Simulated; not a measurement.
Ionisation ladder of iron, from Fe XXIII to Fe XXVI. Each ion is in the ground configuration listed by NIST, and IE = E(next ion) - E(this ion), with E = 0 for the bare nucleus. All-electron calculation, scalar-relativistic Kohn-Sham, BLYP, spin-polarised, spherical densities, finite nucleus; open shells are filled with parallel spins first; Fermi nuclear charge, rms radius 3.7377 fm. Program: a radial shooting solver on a logarithmic mesh with Libxc functionals.

\begin{tabular}{lrrrrrr}
species & configuration & E (hartree) & IE, Delta-SCF (eV) & IE, NIST (eV) & kind & error (eV) \\ \hline
Fe XXIII & [He] 2s2 & -812.65692 & 1947.5 & 1950 & semi-emp. & -2.9 \\
Fe XXIV & [He] 2s1 & -741.08651 & 2049.4 & 2045.8 & theory & +3.7 \\
Fe XXV & [He] & -665.77182 & 8836.6 & 8828.2 & theory & +8.4 \\
Fe XXVI & 1s1 & -341.03401 & 9280.0 & 9277.7 & theory & +2.3 \\
\end{tabular}

Reference values: NIST Atomic Spectra Database (exp. = measured, semi-emp. = semi-empirical, theory = theoretical value adopted there). Errors are taken from the NIST values before rounding. The ionisation energy per charge of the ion left behind rises most, in proportion, at Fe XXV ([He]), from 85.392 to 353.46 eV.

Timing: 4 timed runs behind this took 0.03 to 0.07 s of wall time each, on one thread (processor not recorded).
